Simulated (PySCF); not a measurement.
Species: C₆H₉NO₂Si.
Numbering: `[CH3:1][C:2](=[O:3])[O:4][Si@H:5]1[CH2:6][C@@H:7]([C:8]#[N:9])[CH2:10]1`

Cartesian coordinates in Å at the GFN2-xTB level; atoms count from 1:
```
atom  x, y, z in Å
C1     3.282   -0.490   -1.218
C2     2.334   -0.506   -0.059
O3     2.467   -1.143    0.950
O4     1.279    0.288   -0.242
Si5    0.143    0.423    0.957
C6    -1.350    1.417    0.325
C7    -2.301    0.292    0.801
C8    -3.310   -0.040   -0.162
N9    -4.084   -0.312   -0.960
C10   -1.276   -0.850    1.027
H11    3.723    0.501   -1.299
H12    4.063   -1.230   -1.071
H13    2.736   -0.691   -2.137
H14    0.758    0.830    2.210
H15   -1.565    2.379    0.778
H16   -1.393    1.542   -0.756
H17   -2.782    0.568    1.742
H18   -1.448   -1.411    1.940
H19   -1.287   -1.557    0.198
```

NICS = −σ at a ghost point: NICS(0) at the centroid of the ring atoms, NICS(1) 1 Å to either side along the normal of their mean plane, zz for the tensor component along that normal. Level: GIAO PBE0/pcSseg-1 (PySCF, non-relativistic, gas phase) on the GFN2-xTB geometry, one conformer.

Ring bond lengths (Å), with Mayer bond orders in brackets: Si5–C6 1.902 (0.92), C6–C7 1.549 (0.95), C7–C10 1.551 (0.95), C10–Si5 1.906 (0.92).

**Question.** Give the NICS values of each ring in ppm.

**Answer.** 
```tsv
ring	type	NICS(0)	NICS(1), two faces	NICS(1)zz, two faces	rms pucker (Å)	centre to ring atoms, mean (Å)
Si5–C6–C7–C10	4-membered ring with Si; formal bonds all single	-0.6	-2.1 / -0.9	0.7 / 6.3	0.10	1.21
```

**Question.** What can be read from them?

**Answer.** 
- Si5–C6–C7–C10: mean NICS(1)zz 3.5 ppm, deshielded. Si5, C6, C7, C10 have four or more neighbours, and the NICS criterion for π rings isn't applied. The two faces differ by 5.6 ppm, so no symmetry operation interchanges them.

**Question.** List the ring angles and the Hirshfeld charges of the ring atoms.

**Answer.** 
- Si5–C6–C7–C10: Si5 77.1° (+0.435 e), C6 90.0° (-0.161 e), C7 100.0° (-0.004 e), C10 89.7° (-0.155 e); sum 356.8° against 360° for a flat convex ring.

Time: 88 s; peak memory 1.1 GiB. Hardware: an Arm Neoverse N1 with one thread (shared host). This is the whole shielding run at PBE0/pcSseg-1, SCF included.
